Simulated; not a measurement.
cis-[Ni(NH3)2(en)2]2+ (C₄H₂₂N₆Ni²⁺), 33 atoms. Hardware: 2 threads of AMD EPYC 7R13 on a shared host and a share (18 GiB) of an NVIDIA H100 80GB HBM3.

Correlated methods freeze 15 core orbitals; core or outer-core shells of Ni are correlated, in sets that lack core-valence functions. Single mean-field runs in def2-TZVP are fitted with def2-universal-jkfit.

**Question.** How many basis functions does each of these runs have, and roughly what does it cost? PBE-D4/def2-TZVP, charge 2 triplet, energy and forces, from earlier orbitals; PBE0-D4/def2-TZVP, charge 2 triplet, energy, from earlier orbitals; PBE0-D4/def2-SVP, charge 2 triplet, energy, from earlier orbitals; BLYP-D4/def2-TZVP, charge 2 triplet, energy, from earlier orbitals; RPA@PBE/def2-TZVP, charge 2 triplet, energy, from earlier orbitals; PBE-D4/def2-SVP, charge 2 triplet, energy, from earlier orbitals; MP2/def2-TZVP, charge 2 triplet, energy, from earlier orbitals; PBE-D4/def2-SVP, charge 2 triplet, relaxation, 5 steps; r2SCAN-D4/def2-TZVP, charge 2 triplet, energy, from earlier orbitals; PBE-D4/def2-SVP, charge 2 triplet, energy with a search over starts.

**Answer.** Other jobs shared the machine, so times can vary by a factor of up to 3.

```
                                                                         run  functions  fitting or Cholesky vectors  wall time  peak host memory (GiB)
            PBE-D4/def2-SVP, charge 2 triplet, energy, from earlier orbitals        281                         3332      3.5 s                       1
          BLYP-D4/def2-TZVP, charge 2 triplet, energy, from earlier orbitals        487                         1422      3.5 s                     1.1
          PBE0-D4/def2-TZVP, charge 2 triplet, energy, from earlier orbitals        487                         1422      3.9 s                     1.1
PBE-D4/def2-TZVP, charge 2 triplet, energy and forces, from earlier orbitals        487                         1422        4 s                     1.1
              MP2/def2-TZVP, charge 2 triplet, energy, from earlier orbitals        487                         3538      4.8 s                     1.1
        r2SCAN-D4/def2-TZVP, charge 2 triplet, energy, from earlier orbitals        487                         1422      4.9 s                     1.2
           PBE0-D4/def2-SVP, charge 2 triplet, energy, from earlier orbitals        281                         2928      5.5 s                       1
         PBE-D4/def2-SVP, charge 2 triplet, energy with a search over starts        281                         3332      5.5 s                       1
          RPA@PBE/def2-TZVP, charge 2 triplet, energy, from earlier orbitals        487                         3538        7 s                       3
                      PBE-D4/def2-SVP, charge 2 triplet, relaxation, 5 steps        281                         3332       21 s                       1
```
